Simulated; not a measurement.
Results of a calculation; reference values are marked as such.
These are the eigenvalues of the occupied orbitals of an atom or ion with whole-number occupations (Ry). Level of theory: non-relativistic Kohn-Sham, r2SCAN, spin-polarised, spherical densities, point nucleus; meta-GGA in the generalised Kohn-Sham scheme (a radial shooting solver on a logarithmic mesh with Libxc functionals).

| orbital | eigenvalue |
|---|---|
| 1s down | -7225.168 |
| 1s up | -7225.168 |
| 2s up | -1252.807 |
| 2s down | -1252.805 |
| 2p up | -1211.073 |
| 2p down | -1211.072 |
| 3s up | -315.6702 |
| 3s down | -315.6435 |
| 3p up | -295.3717 |
| 3p down | -295.3477 |
| 3d up | -257.5109 |
| 3d down | -257.4936 |
| 4s up | -80.11077 |
| 4s down | -80.10638 |
| 4p up | -70.73142 |
| 4p down | -70.72563 |
| 4d up | -53.30185 |
| 4d down | -53.29215 |
| 4f up | -29.30599 |
| 4f down | -29.28682 |
| 5s up | -18.21184 |
| 5s down | -18.11709 |
| 5p up | -14.61845 |
| 5p down | -14.51528 |
| 5d up | -8.37465 |
| 5d down | -8.25455 |
| 6s up | -3.54751 |
| 6s down | -3.43922 |
| 6p up | -2.54286 |
| 6p down | -2.43882 |
| 5f up | -1.52366 |
| 6d up | -1.10697 |

Which element is it, and in what charge state? The configuration may be excited. Open shells, if any, are filled with parallel spins first.

Answer. Z = 91, protactinium, charge +2: Pa2+ in [Rn] 5f2 6d1. The list shows which subshells hold electrons but not how many an open one holds; the 1s level, -3612.6 hartree, gives Z - s = 85.0 by -(Z - s)^2/2, which with screening narrows Z to a few neighbours, and the depths of the outer levels then fix element, charge and occupations together.

Cost: the run behind this took 0.32 s of wall time on one thread (processor not recorded).
